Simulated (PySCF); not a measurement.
Isomers of C5H12Si.

All values: CAM-B3LYP/def2-SVPD (PySCF) at PBE0-D3(BJ)/def2-SVP geometries, gas phase, one conformer each. Core orbitals are frozen in the response; Δα² is half the sum of the squared differences of the principal polarisabilities.

Problem. Rank by HOMO energy, highest first.
A. `[CH3:1][CH:2]([CH3:3])[SiH:4]1[CH2:5][CH2:6]1` with C1–C2–Si4–C5 88°
B. `[CH3:1][C@H:2]1[CH2:3][C@H:4]([SiH3:5])[CH2:6]1` with C1–C2–C3–C4 140°, C2–C3–C4–Si5 100°, C3–C4–C6–C2 17°, C1–C2–C6–C4 -140°
C. `[CH2:1]=[CH:2][CH2:3][SiH2:4][CH2:5][CH3:6]` with C1–C2–C3–Si4 105°, C2–C3–Si4–C5 -59°, C3–Si4–C5–C6 -59°
D. `[SiH3:1][CH:2]1[CH2:3][CH2:4][CH2:5][CH2:6]1` with Si1–C2–C3–C4 167°, C2–C3–C4–C5 -31°, C3–C4–C5–C6 8°, C4–C5–C6–C2 18°
E. `[CH3:1][C@H:2]1[CH2:3][Si@H:4]([CH3:5])[CH2:6]1` with C1–C2–C3–Si4 99°, C2–C3–Si4–C5 134°, C3–Si4–C6–C2 -16°, C1–C2–C6–Si4 -99°
F. `[CH3:1][CH2:2][CH:3]1[CH2:4][SiH2:5][CH2:6]1` with C1–C2–C3–C4 179°, C2–C3–C4–Si5 149°, C3–C4–Si5–C6 -19°, C4–Si5–C6–C3 18°, C2–C3–C6–Si5 -148°

Solution. A (-7.92 eV), C (-8.39 eV), E (-8.82 eV), F (-9.10 eV), B (-9.41 eV), D (-9.65 eV).

Problem. Rank by dipole moment, lowest first.
A. `[CH2:1]=[CH:2][CH2:3][SiH2:4][CH2:5][CH3:6]` with C1–C2–C3–Si4 105°, C2–C3–Si4–C5 -59°, C3–Si4–C5–C6 -59°
B. `[CH3:1][C@H:2]1[CH2:3][C@@H:4]([SiH3:5])[CH2:6]1` with C1–C2–C3–C4 142°, C2–C3–C4–Si5 -141°, C3–C4–C6–C2 19°, C1–C2–C6–C4 -142°
C. `[CH3:1][CH2:2][CH2:3][C@@H:4]1[CH2:5][SiH2:6]1` with C1–C2–C3–C4 179°, C2–C3–C4–C5 -74°
D. `[CH3:1][CH:2]([CH3:3])[SiH:4]1[CH2:5][CH2:6]1` with C1–C2–Si4–C5 88°
E. `[CH3:1][C@H:2]1[CH2:3][Si@H:4]([CH3:5])[CH2:6]1` with C1–C2–C3–Si4 99°, C2–C3–Si4–C5 134°, C3–Si4–C6–C2 -16°, C1–C2–C6–Si4 -99°

Solution. C (0.14 D), A (0.34 D), E (0.60 D), D (0.90 D), B (1.08 D).

Problem. Rank by vertical ionisation energy (ΔSCF), highest first.
A. `[CH2:1]=[CH:2][CH2:3][SiH2:4][CH2:5][CH3:6]` with C1–C2–C3–Si4 105°, C2–C3–Si4–C5 -59°, C3–Si4–C5–C6 -59°
B. `[CH2:1]=[CH:2][CH2:3][CH2:4][CH2:5][SiH3:6]` with C1–C2–C3–C4 121°, C2–C3–C4–C5 179°, C3–C4–C5–Si6 178°
C. `[CH3:1][CH2:2][CH:3]1[CH2:4][SiH2:5][CH2:6]1` with C1–C2–C3–C4 179°, C2–C3–C4–Si5 149°, C3–C4–Si5–C6 -19°, C4–Si5–C6–C3 18°, C2–C3–C6–Si5 -148°
D. `[CH3:1][CH:2]([CH3:3])[SiH:4]1[CH2:5][CH2:6]1` with C1–C2–Si4–C5 88°
E. `[SiH3:1][CH:2]1[CH2:3][CH2:4][CH2:5][CH2:6]1` with Si1–C2–C3–C4 167°, C2–C3–C4–C5 -31°, C3–C4–C5–C6 8°, C4–C5–C6–C2 18°
F. `[CH3:1][C@H:2]1[CH2:3][C@H:4]([SiH3:5])[CH2:6]1` with C1–C2–C3–C4 140°, C2–C3–C4–Si5 100°, C3–C4–C6–C2 17°, C1–C2–C6–C4 -140°

Solution. E (10.32 eV), F (10.09 eV), C (9.76 eV), B (9.59 eV), A (9.15 eV), D (8.67 eV).

All values together:

| SMILES | μ (D) | HOMO (eV) | LUMO (eV) | α (Å³) | Δα (Å³) | ΔSCF removal energy (eV) |
| --- | --- | --- | --- | --- | --- | --- |
| C=C[SiH2]CCC | 0.68 | -9.06 | 0.76 | 13.47 | 5.54 | 9.80 |
| C/C=C(/C)C[SiH3] | 0.62 | -7.80 | 1.14 | 13.50 | 4.05 | 8.46 |
| CC(C)[SiH]1CC1 | 0.90 | -7.92 | 1.36 | 13.03 | 3.69 | 8.67 |
| C=CCCC[SiH3] | 0.61 | -8.76 | 1.18 | 13.63 | 5.59 | 9.59 |
| C[C@H]1C[Si@@H](C)C1 | 0.50 | -8.93 | 1.33 | 12.72 | 3.61 | 9.58 |
| C[C@H]1C[C@H]([SiH3])C1 | 0.90 | -9.41 | 1.26 | 12.78 | 3.24 | 10.09 |
| C[C@H]1C[C@@H]([SiH3])C1 | 1.08 | -9.20 | 1.27 | 12.88 | 3.42 | 9.84 |
| C=CC[SiH2]CC | 0.34 | -8.39 | 1.14 | 13.24 | 3.10 | 9.15 |
| CCC[C@@H]1C[SiH2]1 | 0.14 | -7.92 | 1.17 | 13.29 | 4.77 | 8.66 |
| C[C@H]1C[Si@H](C)C1 | 0.60 | -8.82 | 1.35 | 12.61 | 3.19 | 9.50 |
| [SiH3]C1CCCC1 | 0.93 | -9.65 | 1.21 | 12.67 | 3.16 | 10.32 |
| CCC1C[SiH2]C1 | 0.49 | -9.10 | 1.27 | 12.79 | 3.84 | 9.76 |

Conformers: `[CH2:1]=[CH:2][SiH2:3][CH2:4][CH2:5][CH3:6]` with C1–C2–Si3–C4 123°, C2–Si3–C4–C5 179°, Si3–C4–C5–C6 180°; `[CH3:1]/[CH:2]=[C:3](/[CH3:4])[CH2:5][SiH3:6]` with C2–C3–C5–Si6 88°; `[CH3:1][CH:2]([CH3:3])[SiH:4]1[CH2:5][CH2:6]1` with C1–C2–Si4–C5 88°; `[CH2:1]=[CH:2][CH2:3][CH2:4][CH2:5][SiH3:6]` with C1–C2–C3–C4 121°, C2–C3–C4–C5 179°, C3–C4–C5–Si6 178°; `[CH3:1][C@H:2]1[CH2:3][Si@@H:4]([CH3:5])[CH2:6]1` with C1–C2–C3–Si4 149°, C2–C3–Si4–C5 -137°, C3–Si4–C6–C2 19°, C1–C2–C6–Si4 -149°; `[CH3:1][C@H:2]1[CH2:3][C@H:4]([SiH3:5])[CH2:6]1` with C1–C2–C3–C4 140°, C2–C3–C4–Si5 100°, C3–C4–C6–C2 17°, C1–C2–C6–C4 -140°; `[CH3:1][C@H:2]1[CH2:3][C@@H:4]([SiH3:5])[CH2:6]1` with C1–C2–C3–C4 142°, C2–C3–C4–Si5 -141°, C3–C4–C6–C2 19°, C1–C2–C6–C4 -142°; `[CH2:1]=[CH:2][CH2:3][SiH2:4][CH2:5][CH3:6]` with C1–C2–C3–Si4 105°, C2–C3–Si4–C5 -59°, C3–Si4–C5–C6 -59°; `[CH3:1][CH2:2][CH2:3][C@@H:4]1[CH2:5][SiH2:6]1` with C1–C2–C3–C4 179°, C2–C3–C4–C5 -74°; `[CH3:1][C@H:2]1[CH2:3][Si@H:4]([CH3:5])[CH2:6]1` with C1–C2–C3–Si4 99°, C2–C3–Si4–C5 134°, C3–Si4–C6–C2 -16°, C1–C2–C6–Si4 -99°; `[SiH3:1][CH:2]1[CH2:3][CH2:4][CH2:5][CH2:6]1` with Si1–C2–C3–C4 167°, C2–C3–C4–C5 -31°, C3–C4–C5–C6 8°, C4–C5–C6–C2 18°; `[CH3:1][CH2:2][CH:3]1[CH2:4][SiH2:5][CH2:6]1` with C1–C2–C3–C4 179°, C2–C3–C4–Si5 149°, C3–C4–Si5–C6 -19°, C4–Si5–C6–C3 18°, C2–C3–C6–Si5 -148°.

Problem. By how much does the ΔSCF value exceed −ε(HOMO) over the species that have both?

Solution. By 0.64 to 0.83 eV, 0.70 eV on average, over 12 species.

Time and hardware: 12 timed runs behind this (TDDFT CAM-B3LYP/def2-SVPD; inputs of 18 atoms) needed 89 s to 7.1 min of wall time each (median 3.1 min), on one thread of various Arm Neoverse and Intel Xeon processors (where recorded). Some hosts were shared, so the times are rough.
